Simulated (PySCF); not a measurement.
How methods differ on the fine-structure interval of Db⁷⁸⁺

Db⁷⁸⁺ [Ar] 3d9 [3d3/2^4 3d5/2^5, M_J = 5/2] → Db⁷⁸⁺ [Ar] 3d9 [3d3/2^3 3d5/2^6, M_J = 3/2], as a difference of total energies. Computed with PySCF 2.14 in an uncontracted even-tempered set (15 s from 31 bohr⁻², ratio 2.8; 13 p from 41 bohr⁻², ratio 2.8; 8 d from 41 bohr⁻², ratio 2.8; 3 f from 140 bohr⁻², ratio 3), with the two-component X2C-1e Hamiltonian. Correlated levels: [Ne] frozen; the 66 highest virtual spinors dropped. "Screened" scales the spin-orbit matrix elements by Boettger's factors to mimic the two-electron term; Breit and QED terms are absent.

```csv
method,fine-structure interval (cm⁻¹)
GHF (screened spin-orbit),2902600
GMP2 (screened spin-orbit),2901600
GHF (bare spin-orbit),3215300
```
